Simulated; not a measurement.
System: CH4BrGe, charge 0, doublet. CH4BrGe (SMILES [CH3][GeH][Br], doublet).
B3LYP-D3(BJ)/def2-TZVP minimum from the program:
```xyz
7

Ge     0.1560    -0.9356     0.3642
C     -1.7408    -1.4720     0.2164
Br     0.3170     1.2667    -0.4397
H      0.6161    -0.8680     1.8516
H     -1.8638    -2.4823     0.6061
H     -2.3405    -0.7754     0.8036
H     -2.0565    -1.4373    -0.8239
```
Charge 0, spin multiplicity 2.

Quantity: atomisation energy (electronic, to ground-state atoms), in kJ/mol. Open shells are spin-unrestricted; no spin-orbit coupling. Cores are frozen in correlated methods (noble-gas shells, and filled d and f shells in the p block). No relativity. CBS(X,Y): correlation extrapolated as X^-3, Hartree-Fock from the larger set. A bracket is a step between two methods taken in the basis named. Double hybrids freeze cores in their MP2 part. For partners of very few electrons the exact lower level stands in for a higher one. Spin-orbit terms, left out, reach several kcal/mol for Br and I, and more for heavier atoms.

CCSD(T)/CBS(cc-pVTZ,cc-pVQZ) + [CCSDT(Q) - CCSD(T)]/cc-pVDZ gives 2137.6 kJ/mol.

Q: How far off this value is PBE/def2-TZVPD, in which direction, and how far these levels: r2SCAN/def2-TZVPD, B3LYP/def2-TZVPD, PBE0/def2-TZVPD, wB97M-V/def2-TZVPD, B2PLYP/def2-TZVPD, CCSD(T)/CBS(cc-pVTZ,cc-pVQZ)?

A: PBE gives 2150.1 kJ/mol, 12.5 kJ/mol above it. Differences of the others: r2SCAN/def2-TZVPD 18.9; B3LYP/def2-TZVPD -28.7; PBE0/def2-TZVPD -6.0; wB97M-V/def2-TZVPD -11.6; B2PLYP/def2-TZVPD -40.5; CCSD(T)/CBS(cc-pVTZ,cc-pVQZ) -2.1 kJ/mol.
